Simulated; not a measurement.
The gradient vanishes at this geometry of ethylmethylamine.

```xyz
13

C     -1.8561    -0.0277     0.2455
C     -0.4551    -0.4416    -0.1766
N      0.5081     0.6199     0.0802
C      1.8742     0.2553    -0.2577
H     -2.1614     0.8807    -0.2762
H     -2.5777    -0.8165     0.0251
H     -1.8990     0.1693     1.3205
H     -0.1789    -1.3859     0.3259
H     -0.4393    -0.6509    -1.2512
H      0.4554     0.8945     1.0548
H      2.5508     1.0668     0.0145
H      1.9538     0.1044    -1.3373
H      2.2250    -0.6682     0.2326
```
Charge 0, spin multiplicity 1.

Task: A frequency calculation with B3LYP (VWN5)-D3(BJ)/def2-TZVP, restricted follows. What does it show?

Result: Minimum. Vibrational wavenumbers (cm⁻¹): 121, 224, 268, 276, 453, 758, 821, 892, 1026, 1057, 1112, 1145, 1187, 1242, 1304, 1386, 1414, 1458, 1479, 1487, 1497, 1498, 1517, 1523, 2902, 2928, 3022, 3028, 3046, 3085, 3093, 3103, 3495. The finite-difference Hessian keeps the D3 coordination weights fixed.
